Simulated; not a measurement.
Task: The mean radii <r> (bohr) of the occupied orbitals of an atom or ion are listed with their occupations. All-electron calculation, Dirac Kohn-Sham, PBEsol, spin-unpolarised, spherical densities, finite nucleus; Fermi nuclear charge, rms radius of each element as measured or else 0.836 A^(1/3) + 0.57 fm. Program: a radial shooting solver on a logarithmic mesh with Libxc functionals.

orbital  occ.      <r>
1s1/2       2  0.01434
2s1/2       2  0.05921
2p1/2       2  0.04810
2p3/2       4  0.05778
3s1/2       2   0.1491
3p1/2       2   0.1397
3p3/2       4   0.1552
3d3/2     2.4   0.1330
3d5/2     3.6   0.1377

Name the element and its charge. Open shells, if any, are shared by 2j + 1.

Result: Z = 89, actinium, charge +65: Ac65+ in [Ar] 3d6. The 1s radius gives Z: for a bare nucleus <r> = (2 gamma + 1)/(2Z) with gamma = sqrt(1 - (Z/c)^2), 0.01416 bohr for Z = 89, and screening makes it slightly larger (0.01434 here). The occupations add up to 24, and the charge is Z minus that.

Cost: the calculation behind this took 0.06 s of wall time on one thread (processor not recorded).
